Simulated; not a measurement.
`[O]=[W](=[O])([OH])[F]` + CH₄ → `[CH3][W](=[O])(=[O])[F]` + H₂O  (formal exchange of groups at a W–O bond)

Gas-phase electronic energies from the program, PBE0-D4/def2-TZVP geometries. CCSD(T)/CBS is the MP2 limit (def2-TZVPP, def2-QZVPP) plus CCSD(T) − MP2 in def2-TZVPP, frozen cores. This one scheme is used for every species. Functionals use def2-TZVPP. Elements past krypton have def2 core potentials. For W outer-core shells are correlated without core-valence functions, which leaves a few kJ/mol of doubt a bond. Each species was taken in one conformer, which may not be the lowest.

```
                  species  ωB97X-V energy (Eh)
 `[O]=[W](=[O])([OH])[F]`           -393.43024
                      CH₄            -40.51649
`[CH3][W](=[O])(=[O])[F]`           -357.46850
                      H₂O            -76.43446
```

Problem. Work out ΔE.

Solution. ΔE = (-357.46850) + (-76.43446) − (-393.43024) − (-40.51649) = 0.04377 Eh = +1.19 eV. CCSD(T)/CBS gives +1.05 eV.

Largest T1 diagnostic among the species: 0.023, so the coupled-cluster value is less sure than usual.

In def2-TZVPP, CCSD(T) changes the Hartree–Fock value by −0.16 eV (the triples alone add +0.01 eV) and MP2 changes it by −0.14 eV. From PBE to PBE0 (25 % exact exchange), in def2-TZVPP and without D4, ΔE moves by −0.03 eV.

Wall-clock times of runs on species here (3 to 8 atoms): PBE0-D4/def2-TZVPP single point (4 runs), 0.2 to 1.7 s each; CCSD(T)/def2-TZVPP single point (4 runs), 0.3 s to 1.7 min each. They ran on 2 to 4 threads of Arm Neoverse V2 or Intel Xeon Platinum 8488C (where recorded). Some hosts were shared with other jobs. The program was a development build.
